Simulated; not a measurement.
Reactions of `BCC1CO1`.

Calculated with an electronic-structure code (gas phase, PBE0-D4/def2-TZVP geometries, no zero-point term in ΔE). CBS: MP2 limit from def2 TZ/QZ plus the TZ coupled-cluster correction, frozen cores. This one scheme is used for every species. Elements past krypton have def2 core potentials. For As, I, Se outer-core shells are correlated without core-valence functions, which leaves a few kJ/mol of doubt a bond. Scalar relativity is left out up to krypton. Each species was taken in one conformer, which may not be the lowest.

Order these by ΔE at CCSD(T)/CBS, lowest first. (Best estimate.)
A. `BCC1CO1` + CH₃OH → `BOC` + `CC1CO1`
B. `BCC1CO1` + `[F][Zn][CH2]Cl` → `B[CH](Cl)[Zn][F]` + `CC1CO1`
C. `BCC1CO1` + `OC[AsH2]` → `B[AsH]CO` + `CC1CO1`
D. `BCC1CO1` + H₂O → `OCC1CO1` + BH₃
E. `BCC1CO1` + HI → `IC1CO1` + `BC`
F. `BCC1CO1` + `SBS` → `BSBS` + `CC1CO1`
G. `BCC1CO1` + `OC(F)=[Se]` → `BCOC(F)=[Se]` + `C1CO1`
H. `BCC1CO1` + `OCO` → `BOCO` + `CC1CO1`

A (-1.57 eV), H (-1.45 eV), F (-0.83 eV), B (-0.49 eV), C (-0.30 eV), E (+0.13 eV), G (+0.54 eV), D (+0.97 eV).

Largest T1 diagnostic: 0.016, for `OC(F)=[Se]`.

Wall-clock times of runs on species here (2 to 12 atoms): PBE0-D4/def2-TZVP relaxation (21 runs), 0.8 s to 1.9 min each; PBE0-D4/def2-TZVP vibrational analysis (17 runs), 0.8 s to 3.2 min each. They ran on 2 to 4 threads of various AMD EPYC, Arm Neoverse and Intel Xeon processors (where recorded). Some hosts were shared with other jobs. The program was a development build.
